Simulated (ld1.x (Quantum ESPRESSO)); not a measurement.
# Building the PAW potential for potassium (K) (PBEsol, scalar-relativistic).

```json
{
  "Element": "K (Z = 19)",
  "Generator": "ld1.x (Quantum ESPRESSO) 7.5",
  "Type": "PAW",
  "Functional": "PBEsol",
  "Relativity": "scalar-relativistic",
  "Frozen core": "[Ne]",
  "Valence charge": "9",
  "Reference configuration": "3s2 3p6 3d0 4s0 4p0 (charge +1)",
  "Partial waves": "3s (bound): rcut 2.25, rcutus 2.40 bohr; 4s (bound, empty): rcut 2.25, rcutus 2.40 bohr; 3p (bound): rcut 2.10, rcutus 2.85 bohr; 4p (bound, empty): rcut 2.10, rcutus 2.85 bohr; 3d (bound, empty): rcut 3.75, rcutus 5.66 bohr; 3d channel at 3.4 Ry: rcut 3.75, rcutus 5.66 bohr",
  "Local potential": "all-electron potential smoothed inside 2.85 bohr (lloc = -1)",
  "Core correction": "Bessel-smoothed model core, default radius (core density twice the valence density)",
  "Augmentation charge": "PSQ, inside the norm-conserving radii"
}
```

All-electron outer shells of the reference configuration (PBEsol, scalar-relativistic, ld1.x):

```json
{"shell": "2p", "level (eV)": "-286.02", "outermost node (bohr)": "–", "outermost maximum (bohr)": "0.26"}
{"shell": "3s", "level (eV)": "-41.34", "outermost node (bohr)": "0.48", "outermost maximum (bohr)": "1.07"}
{"shell": "3p", "level (eV)": "-24.83", "outermost node (bohr)": "0.45", "outermost maximum (bohr)": "1.15"}
{"shell": "4s", "level (eV)": "-6.07", "outermost node (bohr)": "1.56", "outermost maximum (bohr)": "3.51"}
{"shell": "3d", "level (eV)": "-3.73", "outermost node (bohr)": "–", "outermost maximum (bohr)": "1.76"}
{"shell": "4p", "level (eV)": "-3.67", "outermost node (bohr)": "1.81", "outermost maximum (bohr)": "4.45"}
```

Calculated quality:

```
Cutoffs needed                            : 10 Ry and 15 Ry (the cutoffs (Ry, on a coarse ladder) from which the occupation-weighted sum of valence levels, in a spherical-Bessel basis at the reference potential, stays within 10 and 1 mRy of its value at 400 Ry) The cutoffs count occupied waves only; the empty 4p level needs 15 Ry at the loose tolerance.
Ghost test                                : ghost state, extra bound levels that the all-electron valence spectrum of the same l lacks: d at -4.7 eV; a true bound ghost makes a file unfit for plane-wave use (spherical-Bessel basis up to 400 Ry, 20 bohr box)
Configuration tests                       : test run stopped at test 4 of 7 (negative rho)
Lowest eigenvalue of the overlap operator : 0.07 (d channel)
Density cutoff estimated by the generator : 90 Ry
```

Generation and tests took about 1.3 s on one core of a shared server CPU.
